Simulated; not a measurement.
C₂H₇NSi, singlet: a trajectory.

in.yaml

```yaml
crystal:
  periodic: [false, false, false]
  atoms:
    - {symbol: Si, position_ang: [-0.302129, 1.281931, -1.587092]}
    - {symbol: H, position_ang: [-0.817718, -1.133083, -0.135741]}
    - {symbol: H, position_ang: [0.835737, 1.481484, -2.519602]}
    - {symbol: H, position_ang: [-1.321175, 0.400046, -2.236008]}
    - {symbol: H, position_ang: [-0.917862, 2.598527, -1.284562]}
    - {symbol: N, position_ang: [0.309077, 0.606859, -0.108520]}
    - {symbol: C, position_ang: [-0.061609, -0.501220, 0.366228]}
    - {symbol: C, position_ang: [0.475162, -1.064820, 1.636395]}
    - {symbol: H, position_ang: [0.932638, -2.041617, 1.448034]}
    - {symbol: H, position_ang: [-0.342053, -1.236168, 2.344646]}
    - {symbol: H, position_ang: [1.210032, -0.391938, 2.076221]}
basis:
  gaussian: {orbitals: def2-SVP}
hamiltonian: {xc: pbe0, dispersion: d4}
md: {n_steps: 30, timestep: 0.75, temperature: 1500, ensemble: nvt_nose_hoover, seed: 336, dt: 10, initial_velocities: maxwell_boltzmann}
```

Command:

```bash
dft run in.yaml --threads 4 --pin off --events-out ev --progress --plain --max-ram 9574MiB
```

What the program printed:

```
Error: YAML parse error: error: line 18 column 92: unknown field `dt`, expected one of timestep, n_steps, ensemble, temperature, temperature_schedule, friction, pressure, stress_2d, fix_cell, beads, quantum_up_to, nose_hoover, initial_velocities, initial_site_velocities, seed, constraints, density_extrapolation, masses
  --> <input>:18:66
   |
16 | …-SVP}
17 | …persion: d4}
18 | … 0.75, temperature: 1500, ensemble: nvt_nose_hoover, seed: 336, dt: 10, initial_velocities: maxwell_boltzmann}
   |                                                                  ^ unknown field `dt`, expected one of timestep, n_steps, ensemble, temperature, temperature_schedule, friction, pressure, stress_2d, fix_cell, beads, quantum_up_to, nose_hoover, initial_velocities, initial_site_velocities, seed, constraints, density_extrapolation, masses
```

The run took about 0.05 s on 4 CPU threads of an Arm Neoverse V2 (shared host).


The program refused the input. The block holds a key that the program does not know.